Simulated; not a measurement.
Consider the formal exchange of groups at a C–N bond: `C[NH][Al]([F])[Cl]` + `[AlH2][SiH2]Cl` → `C[SiH]([AlH2])Cl` + `[NH2][Al]([F])[Cl]`.

Calculated with an electronic-structure code (gas phase, PBE0-D4/def2-TZVP geometries, no zero-point term in ΔE). CBS: MP2 limit from def2 TZ/QZ plus the TZ coupled-cluster correction, frozen cores. DFT in def2-TZVPP. One conformer a species, not always the lowest.

```json
{"species": "`C[NH][Al]([F])[Cl]`", "PBE0-D4 energy (Eh)": "-897.55902"}
{"species": "`[AlH2][SiH2]Cl`", "PBE0-D4 energy (Eh)": "-994.18978"}
{"species": "`C[SiH]([AlH2])Cl`", "PBE0-D4 energy (Eh)": "-1033.48842"}
{"species": "`[NH2][Al]([F])[Cl]`", "PBE0-D4 energy (Eh)": "-858.29359"}
```

Task: Work out ΔE.

Result: ΔE = (-1033.48842) + (-858.29359) − (-897.55902) − (-994.18978) = -0.03321 Eh = -0.90 eV. CCSD(T)/CBS gives -0.92 eV.

Largest T1 diagnostic among the species: 0.011.

Leaving LDA and LC-ωPBE aside and taking each functional with its dispersion term where it has one, the values, not all of them listed here, spread over 0.09 eV, from B97M-V to BLYP-D4. In def2-TZVPP, CCSD(T) changes the Hartree–Fock value by −0.08 eV (the triples alone add −0.01 eV) and MP2 changes it by −0.14 eV.

Wall times of runs on species here (6 to 10 atoms): BLYP-D4/def2-TZVPP single point (4 runs), 1.4 to 3.5 s each; PBE0-D4/def2-TZVP vibrational analysis (4 runs), 56 s to 3.5 min each. They ran on 2 to 4 threads of Arm Neoverse V1 or Arm Neoverse V2 (where recorded). Some hosts were shared, so the times are rough. The program was a development build.
